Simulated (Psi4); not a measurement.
Here is a job for Psi4.
```
memory 2 GB

molecule {
0 3
O    -0.00000000   -0.00000000   -0.60491107
O     0.00000000    0.00000000    0.60491107
}

set {
  basis def2-svp
  reference uhf
  stability_analysis check
  scf_type pk
}

energy('scf')
print_variables()
```

### Question
What does this run give for the number of basis functions, nuclear repulsion energy, <S^2>, total energy, dipole moment?

### Answer

The number of basis functions is 28 and the nuclear repulsion energy comes out as 27.9937 Eh. The <S^2> is 2.034, the total energy is -4067.8280 eV and the dipole moment is 0.00 D.

These values belong to the state on which the SCF converged, which isn't shown to be the lowest.
